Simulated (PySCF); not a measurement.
Mean harmonic wavenumber (cm⁻¹) of eight compounds of closed-shell metals: PBE-D3(BJ) beside PBE0-D3(BJ), computed with PySCF for isolated molecules in the bases named; differences from unrounded values. The eight are the first of their class met in an unordered collection, after screening for sound electronic states; none was chosen by its value. Each level has its own optimised geometry.

```
molecule                                                                                                                                        basis  PBE0-D3(BJ)
-------------------------------------------------------------------------------------------------------------------------------------------  --------  -----------
GaClBr₂, SMILES [Br][Ga]([Cl])[Br]                                                                                                           def2-SVP          231
Al(H)(OH)2(MeCN) (C2H6AlNO2), SMILES CC#N.[OH][AlH][OH] (of its parts, which are bonded in the computed structure), neutral, multiplicity 1  def2-SVP         1188
Ga(H)2(Cl)(MeCN) (C2H5ClGaN), SMILES CC#N.[GaH2][Cl] (of its parts, which are bonded in the computed structure), neutral, multiplicity 1     def2-SVP         1138
Ga(Cl)2(SeH) (Cl2GaHSe), SMILES [Cl][Ga]([Cl])[SeH]                                                                                          def2-SVP          539
C2H7Ga, SMILES [CH3][GaH][CH3]                                                                                                               def2-SVP         1415
Al(Cl)(NHMe)(OH) (CH5AlClNO), SMILES C[NH][Al]([OH])[Cl]                                                                                     def2-SVP         1280
Al(Cl)(Br)(vinyl) (C2H3AlBrCl), SMILES C=[CH][Al]([Cl])[Br]                                                                                  def2-SVP         1099
Al(F)(OMe)(SH) (CH4AlFOS), SMILES C[O][Al]([F])[SH]                                                                                          def2-SVP         1141
```

Problem. Estimate the PBE-D3(BJ) values and say how PBE-D3(BJ) differs from PBE0-D3(BJ) over the set. (An estimate is asked for; the answer gives what the named calculation found.)

Solution. 
```csv
molecule,PBE-D3(BJ),difference
"GaClBr₂, SMILES [Br][Ga]([Cl])[Br]",221,-10
"Al(H)(OH)2(MeCN) (C2H6AlNO2), SMILES CC#N.[OH][AlH][OH] (of its parts, which are bonded in the computed structure), neutral, multiplicity 1",1148,-40
"Ga(H)2(Cl)(MeCN) (C2H5ClGaN), SMILES CC#N.[GaH2][Cl] (of its parts, which are bonded in the computed structure), neutral, multiplicity 1",1098,-40
"Ga(Cl)2(SeH) (Cl2GaHSe), SMILES [Cl][Ga]([Cl])[SeH]",517,-22
"C2H7Ga, SMILES [CH3][GaH][CH3]",1371,-44
"Al(Cl)(NHMe)(OH) (CH5AlClNO), SMILES C[NH][Al]([OH])[Cl]",1236,-44
"Al(Cl)(Br)(vinyl) (C2H3AlBrCl), SMILES C=[CH][Al]([Cl])[Br]",1063,-36
"Al(F)(OMe)(SH) (CH4AlFOS), SMILES C[O][Al]([F])[SH]",1101,-40
```
PBE-D3(BJ) lies below PBE0-D3(BJ) in 8 and above it in 0 of the eight; the mean signed difference is -34 and the largest -44 cm⁻¹.
